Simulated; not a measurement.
All-electron atom: Ca II in [Ar] 4s1 (the NIST ground configuration).

Method: non-relativistic Kohn-Sham, PBE, spin-polarised, spherical densities, point nucleus; open shells are filled with parallel spins first; computed with a radial shooting solver on a logarithmic mesh with Libxc functionals.

Energy parts (eV):
part                      energy
total                 -18425.531
kinetic                18407.565
electron-nucleus      -43495.181
Hartree                 7632.114
exchange-correlation    -970.028

Orbitals (lengths in bohr, moments of r in powers of bohr; r(90%) holds 90 % of the orbital's charge):
| orbital | occ. | eigenvalue (eV) | r(90%) |
|---|---|---|---|
| 1s up | 1 | -3934.927 | 0.138 |
| 1s down | 1 | -3934.897 | 0.138 |
| 2s up | 1 | -417.6145 | 0.571 |
| 2s down | 1 | -417.5833 | 0.571 |
| 2p up | 3 | -341.4046 | 0.542 |
| 2p down | 3 | -341.3750 | 0.542 |
| 3s up | 1 | -53.5752 | 1.74 |
| 3s down | 1 | -53.4576 | 1.74 |
| 3p up | 3 | -34.9373 | 1.96 |
| 3p down | 3 | -34.7863 | 1.95 |
| 4s up | 1 | -9.3035 | 5.27 |

The highest occupied level is 4s up at -9.303 eV. The spin density at the nucleus is 2.563 e/bohr^3 (1s 0.027, 2s 0.003, 3s -0.043, 4s 2.575), a Fermi contact field of 134 T. Spin moment in Bohr magnetons: 1. The electron density at the nucleus is 5326 e/bohr^3. Virial ratio -V/T = 2.00098. The density falls to 0.001 e/bohr^3 at r = 4.30 bohr. Summed over all electrons, <r^2> = 30.21 bohr^2, which gives a Langevin (diamagnetic) susceptibility term of -23.9 x 10^-6 cm^3/mol.

Time and hardware: the run behind this needed 0.21 s on one thread (processor not recorded).
